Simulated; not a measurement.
Nb(NEt)F3 (C2H5F3NNb), relaxed as a singlet with RKS PBE-D4/def2-SVP, starting from the GFN2-xTB geometry. Force threshold 0.02 eV/Å.

In the def2 sets Nb takes a core potential; there is no spin–orbit coupling.

Start:

```xyz
12

Nb    1.8110   -0.9684    0.5302
N     0.5433   -0.2117   -0.4385
C    -0.5952    0.4220   -0.9637
C    -1.5387    0.7353    0.2040
H    -0.2976    1.3483   -1.4750
H    -1.0880   -0.2430   -1.6865
H    -2.4403    1.2297   -0.1450
H    -1.8009   -0.1990    0.7015
H    -1.0164    1.3796    0.9117
F     3.0792   -1.4004   -0.7503
F     1.0054   -2.4152    1.3625
F     2.3382    0.3229    1.7491
```

(1) Estimate the energy that the relaxation releases and the steps that it takes.

(2) Does the start keep its bonding and symmetry?

(3) Predict the relaxed structure.

Answers

(1) 3.9 kcal/mol, in 7 steps; 9 s on 4 threads of Arm Neoverse V2 on a shared host. No frequencies were taken in this run, so the end may be a saddle point.

(2) By distances, no bond broke or formed. The bond that changes most is Nb1–F12, from 1.85 to 1.89 Å (atoms count from 1). Point group Cs at the start, Cs at the end, both within 0.05 Å.

(3) 
```xyz
12

Nb    1.892   -1.004    0.509
N     0.535   -0.227   -0.284
C    -0.600    0.412   -0.874
C    -1.659    0.801    0.163
H    -0.258    1.317   -1.429
H    -1.044   -0.268   -1.638
H    -2.522    1.293   -0.329
H    -2.029   -0.095    0.700
H    -1.238    1.502    0.911
F     3.141   -1.420   -0.840
F     1.212   -2.546    1.355
F     2.570    0.236    1.757
```
Bond lengths: 3 × F–Nb 1.89 Å; 1 × N–Nb 1.75 Å; 1 × C–N 1.43 Å; 1 × C–C 1.53 Å; 5 × C–H 1.11 Å.
